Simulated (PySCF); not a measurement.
F6In2, singlet, at a GFN2-xTB geometry (such geometries of metal compounds can be far from the true shape) (all electrons, no relativity); PBE0/3-21G (PySCF).

PySCF was given this input:
```python
from pyscf import gto, scf, dft

mol = gto.M(
    atom='''
In    1.74099169   -0.01457952   -0.01075357
In   -1.74099169    0.01457952    0.01075357
F     0.01100929    1.31810804   -0.00467725
F     2.57153792    0.70450355    1.59715992
F     2.53945477   -0.74730434   -1.62872896
F    -0.01100929   -1.31810804    0.00467725
F    -2.55148641   -0.69320596    1.63384055
F    -2.55950628    0.73600675   -1.60227151
''',
    basis='3-21g',
    verbose=4,
)

mf = dft.RKS(mol)
mf.xc = 'pbe0'
mf.kernel()
mf.analyze()
```

It wrote (shortened):

```
PySCF version 2.14.0

[INPUT] verbose = 4
[INPUT] num. atoms = 8
[INPUT] num. electrons = 152
[INPUT] charge = 0
[INPUT] spin (= nelec alpha-beta = 2S) = 0
[INPUT] symmetry False subgroup None
[INPUT] Mole.unit = angstrom
[INPUT] Symbol           X                Y                Z      unit          X                Y                Z       unit  Magmom
[...]
nuclear repulsion = 1646.03048412271
number of shells = 56
number of NR pGTOs = 252
number of NR cGTOs = 116
basis = 3-21g
ecp = {}

******** <class 'pyscf.dft.rks.RKS'> ********
method = RKS
initial guess = minao
damping factor = 0
level_shift factor = 0
DIIS = <class 'pyscf.scf.diis.CDIIS'>
diis_start_cycle = 1
diis_space = 8
diis_damp = 0
SCF conv_tol = 1e-09
SCF conv_tol_grad = None
SCF max_cycles = 50
direct_scf = True
direct_scf_tol = 1e-13
XC library pyscf.dft.libxc version 7.1.2
    S. Lehtola, C. Steigemann, M. J. T. Oliveira, and M. A. L. Marques,  SoftwareX 7, 1–5 (2018)
XC functionals = pbe0
    C. Adamo and V. Barone,  J. Chem. Phys. 110, 6158 (1999)
    M. Ernzerhof and G. E. Scuseria,  J. Chem. Phys. 110, 5029 (1999)
radial grids:
    Treutler-Ahlrichs [JCP 102, 346 (1995); DOI:10.1063/1.469408] (M4) radial grids

becke partition: Becke, JCP 88, 2547 (1988); DOI:10.1063/1.454033
pruning grids: <function nwchem_prune>
grids dens level: 3
symmetrized grids: False
atomic radii adjust function: <function treutler_atomic_radii_adjust>
small_rho_cutoff = 0
Set gradient conv threshold to 3.16228e-05
Initial guess from minao.
tot grids = 129320
init E= -12005.5250670596
[...]
cycle= 1 E= -12028.8438268406  delta_E= -23.3  |g|= 1.39  |ddm|= 2.88
[...]
cycle= 2 E= -12028.2617850899  delta_E= 0.582  |g|= 2.33  |ddm|= 3.01
[...]
cycle= 3 E= -12029.1618705164  delta_E= -0.9  |g|= 0.282  |ddm|= 1.99
[...]
cycle= 4 E= -12029.1748853264  delta_E= -0.013  |g|= 0.0765  |ddm|= 0.25
[...]
cycle= 5 E= -12029.1756752992  delta_E= -0.00079  |g|= 0.0132  |ddm|= 0.0403
[...]
cycle= 6 E= -12029.1757102469  delta_E= -3.49e-05  |g|= 0.000328  |ddm|= 0.0129
[...]
cycle= 7 E= -12029.175710288  delta_E= -4.11e-08  |g|= 8.52e-05  |ddm|= 0.000588
[...]
cycle= 8 E= -12029.1757102896  delta_E= -1.55e-09  |g|= 1.13e-05  |ddm|= 9.08e-05
[...]
cycle= 9 E= -12029.1757102896  delta_E= -1.27e-11  |g|= 8e-06  |ddm|= 1.24e-05
[...]
Extra cycle  E= -12029.1757102896  delta_E= 1.09e-11  |g|= 1.43e-05  |ddm|= 1.63e-05
converged SCF energy = -12029.1757102896
**** SCF Summaries ****
Total Energy =                      -12029.175710289562630
Nuclear Repulsion Energy =            1646.030484122710504
One-electron Energy =               -19908.196989915002632
Two-electron Energy =                 6232.990795502729270
Two-electron Coulomb Energy =         6607.143231941903650
DFT Exchange-Correlation Energy =     -374.152436439174551
HOMO-LUMO gap [eV] =                     6.660446024007057
**** MO energy ****
[...]
 ** Mulliken pop on meta-lowdin orthogonal AOs  **
 ** Mulliken pop  **
 ** Mulliken atomic charges  **
charge of    0In =      1.16948
charge of    1In =      1.16948
charge of    2F =     -0.38587
charge of    3F =     -0.39181
charge of    4F =     -0.39180
charge of    5F =     -0.38587
charge of    6F =     -0.39180
charge of    7F =     -0.39180
Dipole moment(X, Y, Z, Debye):  0.00001, -0.00002, -0.00008
```
